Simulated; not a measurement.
A basis-limit estimate, worked out

An elementary step of C3H11AlO, singlet (C₃H₉Al ([CH3][Al]([CH3])[CH3]) + H₂O → C₂H₇AlO ([CH3][Al]([CH3])[OH]) + CH₄; bonds formed: C2–H5; dative contacts that become bonds: Al1–O6; bonds broken: Al1–C2, H5–O6). “Start” is the structure reached by relaxing down from the saddle towards the reactants; PBE0-D4/def2-TZVP structures. The saddle:

```
16
angstrom
Al -0.2073 0.1291 -0.2048
C 1.5394 -0.4401 0.8819
C -0.0674 -0.4401 -2.0655
C -1.8205 -0.1083 0.8796
H 1.1653 0.9804 0.6055
O 0.5494 1.8410 0.0855
H 2.4873 -0.5252 0.3457
H 1.0960 -1.4488 0.8700
H 1.7473 -0.2539 1.9395
H -0.1818 -1.5241 -2.1691
H -0.8482 0.0194 -2.6808
H 0.8960 -0.1692 -2.5069
H -2.6626 0.4655 0.4768
H -1.6839 0.2030 1.9203
H -2.1409 -1.1553 0.8992
H 0.1319 2.4265 0.7232
```

Basis: def2-TZVPP and def2-QZVPP; cores frozen in the correlated methods.

Energies in eV:

| quantity | saddle | start |
| --- | --- | --- |
| Hartree–Fock, triple zeta (X = 3) | -11887.91689 | -11889.04789 |
| Hartree–Fock, quadruple zeta (X = 4) | -11888.37865 | -11889.50456 |
| MP2 correlation, X = 3 | -24.74010 | -24.25460 |
| MP2 correlation, X = 4 | -26.39987 | -25.91216 |
| CCSD(T) correlation, X = 3 | -27.10716 | -26.69358 |

Problem. Work out the barrier at the basis limit: extrapolate Hartree–Fock as E(X) = E∞ + A exp(−7.88 √X) and the MP2 correlation as E(X) = E∞ + B X^−2.97 (the exponents that Neese and Valeev fitted for def2-TZVPP and QZVPP), then add CCSD(T) − MP2 in triple zeta.

Solution. Each step is linear, so take the differences first (saddle − start): Hartree–Fock 1.13100 (X = 3) and 1.12591 (X = 4); MP2 correlation -0.48550 and -0.48771; CCSD(T) correlation -0.41358.
Two points give E∞ = E(4) + w [E(4) − E(3)], with w = 1/(exp(7.88 (2 − √3)) − 1) = 0.1377 for Hartree–Fock and w = 1/((4/3)^2.97 − 1) = 0.7407 for the correlation.
Hartree–Fock: 1.12591 + 0.1377 × (-0.00509) = 1.1252 eV.
MP2 correlation: -0.48771 + 0.7407 × (-0.00221) = -0.4893 eV.
CCSD(T) − MP2: -0.41358 − (-0.48550) = 0.0719 eV.
Sum: 1.1252 + (-0.4893) + 0.0719 = 0.7078 eV, or 16.32 kcal/mol. Plain CCSD(T) in triple zeta gives 0.7174 eV, so the larger basis shifts the result by -0.0096 eV.

No T1 diagnostic of these runs exceeds 0.011.

The step is the kind of ligand exchange by which a precursor binds to a hydroxyl group, or is hydrolysed, in atomic layer deposition of oxides.

Labels in which every atom is bracketed show which atoms are joined, not bond orders.

For scale, one of the runs: CCSD(T)/def2-TZVPP, 320 basis functions, launched by `dft run in.yaml --threads 8 --pin off --events-out ev --progress --plain --max-ram 19148MiB`. The run took 4.2 min on 8 CPU threads of an Arm Neoverse V1 (shared host), with 13 GiB of host memory at its peak.
